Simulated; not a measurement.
`C[SiH](S)N[SiH3]`, charge 0, multiplicity 1.

Give a relaxed structure at PBE0-D4/def2-TZVP (the Gaussian-basis code of the program). (Estimate.)

The calculation gave: 
Z-matrix (Å, degrees):
```
C
Si 1 1.860
H 1 1.094 2 111.1
H 1 1.092 2 109.7 3 -119.7
H 1 1.093 2 111.4 3 120.9
S 2 2.144 1 112.6 3 176.9
N 2 1.722 1 107.9 3 -59.5
H 2 1.487 1 111.3 3 63.8
H 6 1.344 2 94.6 1 61.5
Si 7 1.728 2 129.2 1 0.2
H 7 1.010 2 115.7 1 -175.3
H 10 1.489 7 112.5 2 -63.1
H 10 1.485 7 107.6 2 177.2
H 10 1.487 7 111.5 2 57.2
```
This is one stationary point; other conformers may exist.

Wall-clock time of a run on this molecule (14 atoms): PBE0-D4/def2-TZVP relaxation, 82 s. It ran on one NVIDIA H100 GPU, with 2 threads of AMD EPYC 7R13. The host and GPU were shared, so the time is rough. The program was a development build.
